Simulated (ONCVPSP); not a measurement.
## Building the ONCV potential for iron (BLYP, scalar-relativistic).

The input file (ONCVPSP 4.0.1):

```
# ATOM AND REFERENCE CONFIGURATION
# atsym  z   nc   nv     iexc    psfile
  Fe 26.00    5    2  -106131      upf
#
#   n    l    f
    1    0    2.00
    2    0    2.00
    2    1    6.00
    3    0    2.00
    3    1    6.00
    3    2    6.00
    4    0    2.00
#
# PSEUDOPOTENTIAL AND OPTIMIZATION
# lmax
    2
#
#   l,   rc,      ep,       ncon, nbas, qcut
    0    1.95    0.00    4    7    3.00
    1    1.50    0.22    3    6    4.90
    2    1.30    0.00    3    7   13.00
#
# LOCAL POTENTIAL
# lloc, lpopt,  rc(5),   dvloc0
    4    1    0.85    0.00
#
# VANDERBILT-KLEINMAN-BYLANDER PROJECTORs
# l, nproj, debl
    0    2    2.70
    1    2    1.30
    2    2    0.60
#
# MODEL CORE CHARGE
# icmod, fcfact, rcfact
    1    0.40    0.00
#
# LOG DERIVATIVE ANALYSIS
# epsh1, epsh2, depsh
   -2.00    5.00    0.02
#
# OUTPUT GRID
# rlmax, drl
    6.00    0.01
#
# TEST CONFIGURATIONS
# ncnf
    4
# nvcnf
#   n    l    f
    2
    3    2    6.00
    4    0    1.00
#
    2
    3    2    6.00
    4    0    0.00
#
    2
    3    2    5.00
    4    0    0.00
#
    3
    3    2    6.00
    4    0    1.00
    4    1    1.00
#
```

Command:

```bash
oncvpsp.x < Fe.dat > Fe.out
```

Output (shortened: citation, most of the input echo, consistency checks and plot data are left out):

```
[... start of the log left out ...]
         0.00001     0.00027       30.23

Calculating optimized projector #   2

 for l=   0

    Fraction of norm inside rc  0.125686
    Optimizing pswf for qcut=   3.01 a_B^-1,  ecut=   4.52 Ha
    Residual kinetic energy error=  8.75D-02 Ha

    Energy error per electron        Cutoff
         Ha          eV             Ha
         0.01000     0.27211       11.04
         0.00100     0.02721       40.85
         0.00010     0.00272       48.10
         0.00001     0.00027       65.47

   Wellstate for l =  1  n =  4
     eigenvalue =   0.2200
     asymptotic potential =   0.7200
     half-point radius =  3.3110

   Wellstate for l =  1  n =  5
     eigenvalue =   1.5200
     asymptotic potential =   2.0200
     half-point radius =  3.4665

Calculating optimized projector #   1

 for l=   1

    Fraction of norm inside rc  0.076223
    Optimizing pswf for qcut=   4.89 a_B^-1,  ecut=  11.94 Ha
    Residual kinetic energy error=  3.61D-02 Ha
 ERROR pspot:  first pseudo wave function has node,          program will stop
 ERROR pspot: try changing psp parameters for this l
```

The run stopped because the optimised pseudo-wave of the first projector has a node, so the radial equation cannot be inverted for a potential.

The run took about 0.76 s on one core of a shared server CPU.
